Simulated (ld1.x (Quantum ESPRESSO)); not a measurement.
# copper (Cu): ultrasoft pseudisation with PBE, scalar-relativistic reference atom.

copper, ultrasoft, made with ld1.x (Quantum ESPRESSO) 7.5 (PBE, scalar-relativistic). Core [Ar], reference 3d9 4s2 4p0. Waves: 4s (bound): rcut 2.15, rcutus 2.70 bohr; 4s channel at 0.45 Ry: rcut 2.15, rcutus 2.70 bohr; 4p (bound, empty): rcut 2.50, rcutus 3.50 bohr; 4p channel at 1.6 Ry: rcut 2.50, rcutus 3.50 bohr; 3d (bound): rcut 1.15, rcutus 1.30 bohr; 3d channel at 2.25 Ry: rcut 1.15, rcutus 1.30 bohr; 4f channel at 0.05 Ry: rcut 2.80, rcutus 4.30 bohr; 4f channel at 1.25 Ry: rcut 2.80, rcutus 4.30 bohr. Local part: all-electron potential smoothed inside 1.30 bohr (lloc = -1). Core correction: Bessel-smoothed model core inside 1.35 bohr. Augmentation charge: built from norm-conserving waves at rcut, not smoothed further.

All-electron outer shells of the reference configuration (PBE, scalar-relativistic, ld1.x):

| shell | level (eV) | outermost node (bohr) | outermost maximum (bohr) |
| --- | --- | --- | --- |
| 3s | -120.00 | 0.29 | 0.61 |
| 3p | -77.31 | 0.26 | 0.62 |
| 3d | -9.52 | – | 0.60 |
| 4s | -5.81 | 0.88 | 2.16 |
| 4p | -1.17 | 0.96 | 3.14 |

What the tests gave:

```
Ghost test                                : ghost state, extra bound levels that the all-electron valence spectrum of the same l lacks: s at -56.8 eV (p, f not tested) (other channels not judged); a true bound ghost makes a file unfit for plane-wave use (spherical-Bessel basis up to 400 Ry, 20 bohr box)
Configuration tests                       : test run stopped at test 2 of 7 (negative rho), 1 before it not solved; not counted: 3d10 4s1 4p0 (solver errors, printed error -1342 eV)
Lowest eigenvalue of the overlap operator : -3.24 (f channel); it is negative, so in a basis up to 400 Ry S is not positive definite and the file is unfit for use
```

A Bessel basis up to 400 Ry misses an occupied level by 0.50 Ry, so cutoffs were not judged. Note: ghost state, extra bound levels that the all-electron valence spectrum of the same l lacks: s at -56.8 eV (p, f not tested) (other channels not judged). Its overlap operator is not positive definite in a basis up to 400 Ry (lowest eigenvalue p -0.03, f -3.24), so the file is unfit for use: the generalised eigenproblem breaks down once the basis is large enough, and its test numbers describe a broken file.

Generation and tests took about 2.2 s on one core of a shared server CPU.
